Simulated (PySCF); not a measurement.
Isomers of C9H14.

All values: PBE0/pcSseg-1 (PySCF) at GFN2-xTB geometries, gas phase, one conformer each.

Problem. Rank by LUMO energy, highest first.
A. `[CH3:1][C:2]#[C:3][C@@H:4]1[CH2:5][CH2:6][C@H:7]1[CH2:8][CH3:9]` with C6–C7–C8–C9 175°, C3–C4–C5–C6 -132°, C4–C5–C6–C7 13°, C5–C6–C7–C8 -133°, C3–C4–C7–C6 133°
B. `[CH2:1]=[C:2]([CH3:3])[CH:4]=[C:5]1[CH2:6][CH:7]([CH3:8])[CH2:9]1` with C1–C2–C4–C5 179°
C. `[CH2:1]=[CH:2]/[CH:3]=[C:4](/[CH:5]=[CH2:6])[CH2:7][CH2:8][CH3:9]` with C1–C2–C3–C4 -179°, C3–C4–C5–C6 -177°, C3–C4–C7–C8 92°, C4–C7–C8–C9 179°
D. `[CH2:1]1[CH2:2][CH:3]1[C@:4]12[CH2:5][CH2:6][C@H:7]([CH2:8]1)[CH2:9]2` with C2–C3–C4–C5 162°
E. `[CH3:1][C:2]#[C:3][CH2:4][CH:5]1[CH2:6][CH2:7][CH2:8][CH2:9]1` with C3–C4–C5–C6 62°, C4–C5–C6–C7 125°, C5–C6–C7–C8 23°, C6–C7–C8–C9 -39°, C7–C8–C9–C5 41°

Solution. D (1.54 eV), A (1.39 eV), E (1.26 eV), B (-0.47 eV), C (-1.37 eV).

Problem. Rank by HOMO–LUMO gap, highest first.
A. `[CH2:1]=[CH:2]/[CH:3]=[C:4](/[CH:5]=[CH2:6])[CH2:7][CH2:8][CH3:9]` with C1–C2–C3–C4 -179°, C3–C4–C5–C6 -177°, C3–C4–C7–C8 92°, C4–C7–C8–C9 179°
B. `[CH2:1]=[CH:2][C:3]1=[CH:4][CH2:5][CH2:6][CH2:7][CH2:8][CH2:9]1` with C1–C2–C3–C4 168°, C3–C4–C5–C6 30°, C4–C5–C6–C7 -81°, C5–C6–C7–C8 43°, C6–C7–C8–C9 45°
C. `[CH3:1][C:2]#[C:3][CH2:4][CH:5]1[CH2:6][CH2:7][CH2:8][CH2:9]1` with C3–C4–C5–C6 62°, C4–C5–C6–C7 125°, C5–C6–C7–C8 23°, C6–C7–C8–C9 -39°, C7–C8–C9–C5 41°
D. `[CH2:1]1[CH2:2][CH:3]1[C@:4]12[CH2:5][CH2:6][C@H:7]([CH2:8]1)[CH2:9]2` with C2–C3–C4–C5 162°
E. `[CH2:1]=[C:2]([CH3:3])[CH:4]=[C:5]1[CH2:6][CH:7]([CH3:8])[CH2:9]1` with C1–C2–C4–C5 179°

Solution. D (9.11 eV), C (8.33 eV), B (5.86 eV), E (5.67 eV), A (4.75 eV).

Problem. Rank by HOMO energy, lowest first.
A. `[CH2:1]=[CH:2][C:3]1=[CH:4][CH2:5][CH2:6][CH2:7][CH2:8][CH2:9]1` with C1–C2–C3–C4 168°, C3–C4–C5–C6 30°, C4–C5–C6–C7 -81°, C5–C6–C7–C8 43°, C6–C7–C8–C9 45°
B. `[CH3:1][C:2]#[C:3][C@@H:4]1[CH2:5][CH2:6][C@H:7]1[CH2:8][CH3:9]` with C6–C7–C8–C9 175°, C3–C4–C5–C6 -132°, C4–C5–C6–C7 13°, C5–C6–C7–C8 -133°, C3–C4–C7–C6 133°
C. `[CH3:1][C:2]#[C:3][CH2:4][CH:5]1[CH2:6][CH2:7][CH2:8][CH2:9]1` with C3–C4–C5–C6 62°, C4–C5–C6–C7 125°, C5–C6–C7–C8 23°, C6–C7–C8–C9 -39°, C7–C8–C9–C5 41°
D. `[CH2:1]=[C:2]([CH3:3])[CH:4]=[C:5]1[CH2:6][CH:7]([CH3:8])[CH2:9]1` with C1–C2–C4–C5 179°
E. `[CH2:1]1[CH2:2][CH:3]1[C@:4]12[CH2:5][CH2:6][C@H:7]([CH2:8]1)[CH2:9]2` with C2–C3–C4–C5 162°

Solution. E (-7.57 eV), C (-7.07 eV), B (-6.94 eV), A (-6.34 eV), D (-6.14 eV).

All values together:

| SMILES | μ (D) | HOMO (eV) | LUMO (eV) | lowest IAO charge (e) | highest IAO charge (e) | lowest Hirshfeld charge (e) | highest Hirshfeld charge (e) |
| --- | --- | --- | --- | --- | --- | --- | --- |
| C1CC1[C@]12CC[C@H](C1)C2 | 0.07 | -7.57 | 1.54 | -0.297 (C) | +0.147 (H) | -0.094 (C) | +0.045 (H) |
| CC#CCC1CCCC1 | 0.25 | -7.07 | 1.26 | -0.434 (C) | +0.168 (H) | -0.100 (C) | +0.057 (H) |
| C=C(C)C=C1CC(C)C1 | 1.09 | -6.14 | -0.47 | -0.422 (C) | +0.148 (H) | -0.119 (C) | +0.045 (H) |
| C=CC1=CCCCCC1 | 0.78 | -6.34 | -0.48 | -0.337 (C) | +0.152 (H) | -0.112 (C) | +0.043 (H) |
| CC#C[C@@H]1CC[C@H]1CC | 0.27 | -6.94 | 1.39 | -0.434 (C) | +0.168 (H) | -0.118 (C) | +0.057 (H) |
| C=C/C=C(/C=C)CCC | 0.39 | -6.12 | -1.37 | -0.417 (C) | +0.155 (H) | -0.117 (C) | +0.047 (H) |

Conformers: `[CH2:1]1[CH2:2][CH:3]1[C@:4]12[CH2:5][CH2:6][C@H:7]([CH2:8]1)[CH2:9]2` with C2–C3–C4–C5 162°; `[CH3:1][C:2]#[C:3][CH2:4][CH:5]1[CH2:6][CH2:7][CH2:8][CH2:9]1` with C3–C4–C5–C6 62°, C4–C5–C6–C7 125°, C5–C6–C7–C8 23°, C6–C7–C8–C9 -39°, C7–C8–C9–C5 41°; `[CH2:1]=[C:2]([CH3:3])[CH:4]=[C:5]1[CH2:6][CH:7]([CH3:8])[CH2:9]1` with C1–C2–C4–C5 179°; `[CH2:1]=[CH:2][C:3]1=[CH:4][CH2:5][CH2:6][CH2:7][CH2:8][CH2:9]1` with C1–C2–C3–C4 168°, C3–C4–C5–C6 30°, C4–C5–C6–C7 -81°, C5–C6–C7–C8 43°, C6–C7–C8–C9 45°; `[CH3:1][C:2]#[C:3][C@@H:4]1[CH2:5][CH2:6][C@H:7]1[CH2:8][CH3:9]` with C6–C7–C8–C9 175°, C3–C4–C5–C6 -132°, C4–C5–C6–C7 13°, C5–C6–C7–C8 -133°, C3–C4–C7–C6 133°; `[CH2:1]=[CH:2]/[CH:3]=[C:4](/[CH:5]=[CH2:6])[CH2:7][CH2:8][CH3:9]` with C1–C2–C3–C4 -179°, C3–C4–C5–C6 -177°, C3–C4–C7–C8 92°, C4–C7–C8–C9 179°.

Run times: 6 timed runs behind this (PBE0/pcSseg-1 NMR shielding; inputs of 23 atoms) took 42 to 73 s of wall time each (median 65 s), on one thread of Arm Neoverse N1 or Arm Neoverse V2 (where recorded). Some hosts were shared, so the times are rough.
